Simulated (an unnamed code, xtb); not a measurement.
## Isomers of C3H4AlF in order of energy

5 gas-phase structures of C3H4AlF, found in a search over its isomers (lower ones may exist). Each was relaxed with GFN2-xTB; where two conformers were screened, the lower at r2SCAN-D4/def2-SVP//GFN2-xTB is listed:

A. `C=C=[CH][AlH][F]`, a singlet
B. `[F][Al]1[CH]=C[CH2]1`, a singlet
C. `CC#[C][AlH][F]`, a singlet
D. `C#[C][Al]([CH3])[F]`, a singlet
E. `C#C[CH2][AlH][F]`, a singlet

Which do you expect lowest at r2SCAN-D4/def2-SVP//GFN2-xTB, and how would the others follow?

Calculated order at r2SCAN-D4/def2-SVP//GFN2-xTB: B (0.0), D (5.3), C (8.0), A (14.2), E (25.5) kcal/mol.

Energies above the lowest of each column, in kcal/mol; the last columns are at r2SCAN-D4/def2-SVP geometries and were run for some of them only (a dash: not run or not comparable):

```json
{"structure": "B", "GFN2-xTB": "9.8", "HF/STO-3G": "12.5", "r2SCAN-D4/def2-SVP//GFN2-xTB": "0.0", "r2SCAN-D4/def2-SVP": "0.0", "CCSD(T)/def2-SVP + ΔMP2/def2-TZVPP": "0.5"}
{"structure": "D", "GFN2-xTB": "20.7", "HF/STO-3G": "0.0", "r2SCAN-D4/def2-SVP//GFN2-xTB": "5.3", "r2SCAN-D4/def2-SVP": "6.1", "CCSD(T)/def2-SVP + ΔMP2/def2-TZVPP": "0.0"}
{"structure": "C", "GFN2-xTB": "0.0", "HF/STO-3G": "6.9", "r2SCAN-D4/def2-SVP//GFN2-xTB": "8.0", "r2SCAN-D4/def2-SVP": "8.5", "CCSD(T)/def2-SVP + ΔMP2/def2-TZVPP": "4.7"}
{"structure": "A", "GFN2-xTB": "11.3", "HF/STO-3G": "31.5", "r2SCAN-D4/def2-SVP//GFN2-xTB": "14.2", "r2SCAN-D4/def2-SVP": "14.5", "CCSD(T)/def2-SVP + ΔMP2/def2-TZVPP": "–"}
{"structure": "E", "GFN2-xTB": "13.2", "HF/STO-3G": "26.4", "r2SCAN-D4/def2-SVP//GFN2-xTB": "25.5", "r2SCAN-D4/def2-SVP": "–", "CCSD(T)/def2-SVP + ΔMP2/def2-TZVPP": "–"}
```

CCSD(T)/def2-SVP + ΔMP2/def2-TZVPP puts D lowest of those it was run on, with B within 1 kcal/mol; GFN2-xTB picks C. CCSD(T)/def2-SVP + ΔMP2/def2-TZVPP orders those it was run on as D (0.0), B (0.5), C (4.7) kcal/mol. Less than 1 kcal/mol parts D and B, so the order within that pair means little. Flexible structures stand in one conformer each, not always the lowest. D keeps a small imaginary mode. Frequencies (r2SCAN-D4/def2-SVP) were run for B, C, D alone. ΔMP2 is the change of the MP2 energy from the smaller to the larger basis.

Over these structures GFN2-xTB departs from r2SCAN-D4/def2-SVP//GFN2-xTB by 9.7 kcal/mol on average once a common shift is removed. The r2SCAN-D4/def2-SVP//GFN2-xTB energy: about 1.1 s on a shared host (unnamed code, xtb 6.7.1).

Hardware for the timed runs behind this: 2 threads of Intel Xeon Platinum 8375C (Ice Lake). The machines were shared with other jobs. The unnamed code was a development build.
